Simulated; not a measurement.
All-electron atom: Pa4+ in [Rn] 5f1.

Calculated with a radial shooting solver on a logarithmic mesh with Libxc functionals: Dirac Kohn-Sham, AM05, spin-unpolarised, spherical densities, finite nucleus; open shells are shared between the two j in proportion to 2j + 1; Fermi nuclear charge, rms radius 5.6995 fm.

Energy parts (hartree):
total: -27270.8257
kinetic: 33152.8961
electron-nucleus: -70048.7791
Hartree: 10079.5324
exchange-correlation: -454.4751

Orbitals (lengths in bohr, moments of r in powers of bohr; <r^-3> diverges for s and p1/2; r(90%) holds 90 % of the orbital's charge):
| orbital | occ. | eigenvalue (hartree) | <r^-3> | <r^4> | r(90%) | small-component weight |
|---|---|---|---|---|---|---|
| 1s1/2 | 2 | -4137.563 | - | 2.084e-07 | 0.0257 | 1.24e-01 |
| 2s1/2 | 2 | -770.8015 | - | 0.00002843 | 0.0909 | 2.92e-02 |
| 2p1/2 | 2 | -743.8862 | - | 0.00001628 | 0.0788 | 2.93e-02 |
| 2p3/2 | 4 | -610.8307 | 33930 | 0.00003019 | 0.0922 | 2.49e-02 |
| 3s1/2 | 2 | -194.8644 | - | 0.001012 | 0.221 | 9.99e-03 |
| 3p1/2 | 2 | -182.4527 | - | 0.0008586 | 0.213 | 9.96e-03 |
| 3p3/2 | 4 | -151.8919 | 8372 | 0.001347 | 0.238 | 8.66e-03 |
| 3d3/2 | 4 | -131.8402 | 1489 | 0.0008552 | 0.213 | 8.55e-03 |
| 3d5/2 | 6 | -125.5967 | 1153 | 0.0009736 | 0.220 | 8.23e-03 |
| 4s1/2 | 2 | -50.28111 | - | 0.02071 | 0.467 | 3.61e-03 |
| 4p1/2 | 2 | -44.68011 | - | 0.02111 | 0.470 | 3.51e-03 |
| 4p3/2 | 4 | -36.74862 | 2194 | 0.03191 | 0.521 | 3.01e-03 |
| 4d3/2 | 4 | -27.71701 | 365.0 | 0.03376 | 0.531 | 2.80e-03 |
| 4d5/2 | 6 | -26.25273 | 275.2 | 0.03788 | 0.546 | 2.68e-03 |
| 4f5/2 | 6 | -14.38388 | 67.30 | 0.04145 | 0.559 | 2.34e-03 |
| 4f7/2 | 8 | -14.00625 | 63.07 | 0.04385 | 0.567 | 2.29e-03 |
| 5s1/2 | 2 | -12.15747 | - | 0.3807 | 0.964 | 1.15e-03 |
| 5p1/2 | 2 | -9.99382 | - | 0.4599 | 1.01 | 1.06e-03 |
| 5p3/2 | 4 | -8.13427 | 512.6 | 0.7008 | 1.12 | 8.87e-04 |
| 5d3/2 | 4 | -4.94849 | 69.99 | 1.208 | 1.29 | 6.99e-04 |
| 5d5/2 | 6 | -4.67252 | 52.08 | 1.369 | 1.33 | 6.62e-04 |
| 6s1/2 | 2 | -2.97896 | - | 8.372 | 2.09 | 2.91e-04 |
| 6p1/2 | 2 | -2.33278 | - | 12.59 | 2.32 | 2.40e-04 |
| 6p3/2 | 4 | -1.99367 | 92.44 | 19.40 | 2.58 | 1.96e-04 |
| 5f5/2 | 0.428571 | -1.40745 | 5.904 | 9.259 | 2.15 | 3.08e-04 |
| 5f7/2 | 0.571429 | -1.37598 | 5.443 | 9.979 | 2.20 | 2.97e-04 |

The highest occupied level is 5f7/2 at -37.442 eV. For comparison, the ionisation energy in NIST's Atomic Spectra Database is 44.3 eV (theoretical). In exact Kohn-Sham theory the highest level is minus the ionisation energy, but local and semilocal functionals leave it too shallow, through self-interaction and a potential that decays too fast; potentials with the right tail come closer. The electron density at the nucleus is 5.706e+06 e/bohr^3. Summed over all electrons, <r^2> = 47.37 bohr^2, which gives a Langevin (diamagnetic) susceptibility term of -37.5 x 10^-6 cm^3/mol.

Run on one thread of a shared host, so times are rough (Arm Neoverse N1): 0.25 s of CPU time, 0.25 s wall, 14 iterations on 2228 mesh points.

Beside tabulated values, note that spin-unpolarised runs miss the spin-polarisation part of the exchange energy of open shells.
